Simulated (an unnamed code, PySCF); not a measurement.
Isomers of C2H6OSi. All species are isolated molecules in the gas phase. One relaxed conformer stands for each flexible species; it need not be the lowest. Strings in code marks are SMILES.

Quantity: vertical ionisation energy (energy after one electron is removed minus that of the parent at the parent's geometry), in eV. The restricted reference of `COC=[SiH2]` and `CC(O)=[SiH2]` is unstable towards unrestricted orbitals.

Level 1: B3LYP-D3(BJ)/def2-TZVP (PySCF)
Level 2: PBE-D3(BJ)/def2-TZVP // B3LYP-D3(BJ)/def2-TZVP (PySCF)
Level 3: frozen-core MP2/cc-pVTZ // B3LYP-D3(BJ)/def2-TZVP (unnamed code)
Level 4: minus the HOMO energy of SVWN5/6-31G* // B3LYP-D3(BJ)/def2-TZVP (PySCF)

| species | level 1 | level 2 | level 3 | level 4 |
|---|---|---|---|---|
| `CC(O)=[SiH2]` (Si–C–O–H torsion 17°) | 7.74 | ? | ? | 4.67 |
| `O[C@@H]1C[SiH2]1` (H–O–C–Si torsion 142°) | 9.00 | 8.78 | 9.21 | ? |
| `C1OC[SiH2]1` | 9.59 | 9.33 | 10.14 | 5.39 |
| `C/C=[SiH]/O` (C–Si–O–H torsion 0°) | 7.81 | ? | 7.91 | 4.58 |
| `C=[Si](C)O` (C–Si–O–H torsion 0°) | ? | ? | 7.98 | ? |
| `C[C@@H]1O[SiH2]1` | 9.56 | 9.39 | 9.79 | 6.02 |
| `C[Si](C)=O` | ? | ? | 10.22 | 5.87 |
| `C1C[SiH2]O1` | ? | 9.72 | 10.90 | 6.08 |
| `C/C=[SiH]\O` (C–Si–O–H torsion 0°) | 7.85 | 7.81 | 7.95 | ? |
| `O/C=C/[SiH3]` (H–O–C–C torsion 0°) | 9.22 | 9.04 | 9.53 | 5.67 |
| `COC=[SiH2]` (C–O–C–Si torsion 0°) | 7.76 | 7.73 | 7.86 | 4.71 |
| `C=CO[SiH3]` (C–C–O–Si torsion 180°) | 9.17 | 9.02 | 9.44 | ? |

### Question
Fill in the missing entries.

### Answer

- `CC(O)=[SiH2]` (Si–C–O–H torsion 17°), level 2: 7.68
- `CC(O)=[SiH2]` (Si–C–O–H torsion 17°), level 3: 7.84
- `O[C@@H]1C[SiH2]1` (H–O–C–Si torsion 142°), level 4: 5.49
- `C/C=[SiH]/O` (C–Si–O–H torsion 0°), level 2: 7.77
- `C=[Si](C)O` (C–Si–O–H torsion 0°), level 1: 7.97
- `C=[Si](C)O` (C–Si–O–H torsion 0°), level 2: 7.96
- `C=[Si](C)O` (C–Si–O–H torsion 0°), level 4: 4.58
- `C[Si](C)=O`, level 1: 9.70
- `C[Si](C)=O`, level 2: 9.55
- `C1C[SiH2]O1`, level 1: 10.09
- `C/C=[SiH]\O` (C–Si–O–H torsion 0°), level 4: 4.61
- `C=CO[SiH3]` (C–C–O–Si torsion 180°), level 4: 5.52
